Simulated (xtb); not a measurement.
xtb input:

```bash
xtb mol.xyz --gfn 2 --ohess tight --chrg -1 --uhf 0
```
mol.xyz:
```
4

Sn    -0.33882212    -0.08287978     0.55277229
F      1.61384355     0.07923201     0.68566390
F     -0.49493647    -1.46016558    -0.85128532
F     -0.77453713     1.49027954    -0.37819270
```

Task: Predict the final energy.

Result: -16.74156 Eh (GFN2-xTB).

It need not be the lowest isomer of its formula. Whether it binds its extra electron was not tested at this geometry.
